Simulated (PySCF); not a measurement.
## Po⁶¹⁺ (polonium, charge +61) across methods

[Ar] 3d5, high-spin 6S determinant. All numbers are calculated (PySCF 2.14, the spin-free X2C one-electron Hamiltonian (Gaussian nucleus), in an even-tempered Gaussian basis (17 s from 17 bohr⁻², ratio 2.5; 13 p from 22 bohr⁻², ratio 2.5; 7 d from 22 bohr⁻², ratio 2.5; 4 f from 83 bohr⁻², ratio 2.7; 3 g from 120 bohr⁻², ratio 2.7)).

```json
{"method": "PBE", "E (hartree)": "-18530.21", "mean ε 3p α (eV)": "-7188.7", "mean ε 3p β (eV)": "-7155.5", "mean ε 3d α (eV)": "-6557.4", "Σ⟨r²⟩ (bohr²)": "0.3987", "⟨S²⟩": "8.750"}
{"method": "r2SCAN", "E (hartree)": "-18530.34", "mean ε 3p α (eV)": "-7204.9", "mean ε 3p β (eV)": "-7161.9", "mean ε 3d α (eV)": "-6565.9", "Σ⟨r²⟩ (bohr²)": "0.3986", "⟨S²⟩": "8.750"}
{"method": "MN15", "E (hartree)": "-18546.23", "mean ε 3p α (eV)": "-7169.2", "mean ε 3p β (eV)": "-7164.7", "mean ε 3d α (eV)": "-6556.3", "Σ⟨r²⟩ (bohr²)": "0.3988", "⟨S²⟩": "8.750"}
{"method": "LDA", "E (hartree)": "-18516.41", "mean ε 3p α (eV)": "-7185.8", "mean ε 3p β (eV)": "-7153.1", "mean ε 3d α (eV)": "-6556.3", "Σ⟨r²⟩ (bohr²)": "0.3989", "⟨S²⟩": "8.750"}
{"method": "PW91", "E (hartree)": "-18531.49", "mean ε 3p α (eV)": "-7189.2", "mean ε 3p β (eV)": "-7156.2", "mean ε 3d α (eV)": "-6558.0", "Σ⟨r²⟩ (bohr²)": "0.3987", "⟨S²⟩": "8.750"}
{"method": "PBE0", "E (hartree)": "-18529.90", "mean ε 3p α (eV)": "-7217.3", "mean ε 3p β (eV)": "-7173.3", "mean ε 3d α (eV)": "-6579.8", "Σ⟨r²⟩ (bohr²)": "0.3987", "⟨S²⟩": "8.750"}
{"method": "UHF", "E (hartree)": "-18527.80010", "mean ε 3p α (eV)": "-7301.3", "mean ε 3p β (eV)": "-7224.2", "mean ε 3d α (eV)": "-6645.2", "Σ⟨r²⟩ (bohr²)": "0.3985", "⟨S²⟩": "8.750"}
```

Spin-orbit coupling, which splits the p, d and f shells strongly at this Z, is absent. Spin-orbit coupling is strong in this species (close to jj coupling), so the high-spin LS determinant is a model state, not a physical level.
